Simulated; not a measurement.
All-electron atom: the iridium ion Ir2+ in [Xe] 4f14 5d7. Calculated with a radial shooting solver on a logarithmic mesh with Libxc functionals: Dirac Kohn-Sham, Wu-Cohen GGA, spin-unpolarised, spherical densities, point nucleus; open shells are shared between the two j in proportion to 2j + 1.

Normalised radial functions P(r) = r R(r) (large component), r in bohr:

```
   r/bohr * 5p1/2, o 5d3/2, + 5d5/2 (the largest magnitude, 1.13, reaches the edge; | marks zero, & curves that meet)
 0.001788                             &
 0.002065                             &
 0.002385                             &
 0.002754                             &*
  0.00318                             &*
 0.003673                             &*
 0.004242                             &*
 0.004899                             &*
 0.005658                             &*
 0.006482                             & *
 0.007486                             & *
 0.008645                             & *
 0.009984                             &  *
  0.01153                             &  *
  0.01332                             &   *
  0.01538                             &   *
  0.01776                             &    *
  0.02051                             +o    *
  0.02369                             |&    *
  0.02736                             |&     *
   0.0316                             |&     *
  0.03649                             | &    *
  0.04214                             | &   *
  0.04867                             |  & *
  0.05621                             |  +&
  0.06491                             |*  +o
  0.07497                           * |    &
  0.08658                        *    |     &
  0.09999                      *      |     &
   0.1155                    *        |     &
   0.1334                   *         |     &
    0.154                    *        |   &
   0.1779                        *    | &
   0.2054                            o&
   0.2372                         o+  |     *
    0.274                      o+     |          *
   0.3164                    &        |             *
   0.3654                   &         |             *
    0.422                    &        |         *
   0.4874                       &     |  *
   0.5629                      *    +o|
   0.6449              *              |  +o
   0.7447       *                     |        +o
   0.8601   *                         |             +o
   0.9933  *                          |                +o
    1.147    *                        |                   &
    1.325         *                   |                   +o
     1.53              *              |                   &
    1.767                   *         |                o+
    2.041                       *     |             o+
    2.357                          *  |          o+
    2.722                            *|       o+
    3.143                            *|    o+
     3.63                             *  o+
    4.192                             * &
    4.842                             *&
    5.592                             &
```

5p1/2: eigenvalue -82.318 eV, 3 radial nodes at r = 0.0694, 0.206, 0.509 bohr, <r> = 1.06 bohr, 90 % of the charge inside 1.55 bohr. 5d3/2: eigenvalue -25.240 eV, 2 radial nodes at r = 0.197, 0.579 bohr, <r> = 1.59 bohr, 90 % of the charge inside 2.44 bohr. 5d5/2: eigenvalue -23.920 eV, 2 radial nodes at r = 0.202, 0.593 bohr, <r> = 1.65 bohr, 90 % of the charge inside 2.53 bohr.

Run time: the run behind this took 0.25 s of wall time on one thread (processor not recorded).
